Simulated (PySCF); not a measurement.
From one molecule to another.

First species: C5H11ClS2Si.
InChI=1S/C5H11ClS2Si/c1-4(2)9(6)8-5(3)7/h4,9H,1-3H3/t9-/m1/s1

Second species: C6H15PS.
Atom-mapped SMILES: `[CH3:1][S:2][CH2:3][PH:4][C:5]([CH3:6])([CH3:7])[CH3:8]` (hydrogens: H9, H10, H11 on C1; H12, H13 on C3; H14 on P4; H15, H16, H17 on C6; H18, H19, H20 on C7; H21, H22, H23 on C8)

Levels: PBE0/pcSseg-1 for dipole moment, HOMO energy, LUMO energy and HOMO–LUMO gap; GFN2-xTB for rotational constant A and rotational constant C. Geometries: GFN2-xTB. Each structure is a single optimised conformer of the isolated species, non-relativistic unless stated; the electronic structure was computed with PySCF and density fitting.

Dipoles, sizes and rotational constants follow the conformer. The torsions of the flexible species, by atom-mapped SMILES:
- `[CH3:1][C:2](=[S:3])[S:4][Si@@H:5]([Cl:6])[CH:7]([CH3:8])[CH3:9]`: C1–C2–S4–Si5 -178°, C2–S4–Si5–Cl6 70°, S4–Si5–C7–C8 178°
- `[CH3:1][S:2][CH2:3][PH:4][C:5]([CH3:6])([CH3:7])[CH3:8]`: C1–S2–C3–P4 155°, S2–C3–P4–C5 73°, C3–P4–C5–C6 -166°

| property | column X | column Y |
| --- | --- | --- |
| dipole moment | 2.37 D | 1.21 D |
| HOMO energy | -6.53 eV | -6.22 eV |
| LUMO energy | -2.06 eV | 0.53 eV |
| HOMO–LUMO gap | 4.47 eV | 6.75 eV |
| rotational constant A | 1.449 GHz | 2.716 GHz |
| rotational constant C | 0.455 GHz | 0.682 GHz |

(1) Which column belongs to which species?

(2) How does each property change from the first species to the second?

Answers

(1) Column X is the first species and column Y the second. The first has 20 atoms and 104 electrons, the second 23 and 82.

(2) dipole moment -1.16 D; HOMO energy +0.31 eV; LUMO energy +2.59 eV; HOMO–LUMO gap +2.28 eV; rotational constant A +1.267 GHz; rotational constant C +0.227 GHz.

On the first: The dipole matches unit charges of opposite sign 0.49 Å apart (1 e·Å = 4.8032 D).

On the second: The dipole matches unit charges of opposite sign 0.25 Å apart (1 e·Å = 4.8032 D).

Timing: of two timed runs behind this (PBE0/pcSseg-1 NMR shielding; inputs of 20 to 23 atoms), the shorter took 43 s of wall time and the longer 2.3 min, on one thread of Arm Neoverse N1 or Arm Neoverse V2. The hosts were shared with other jobs.
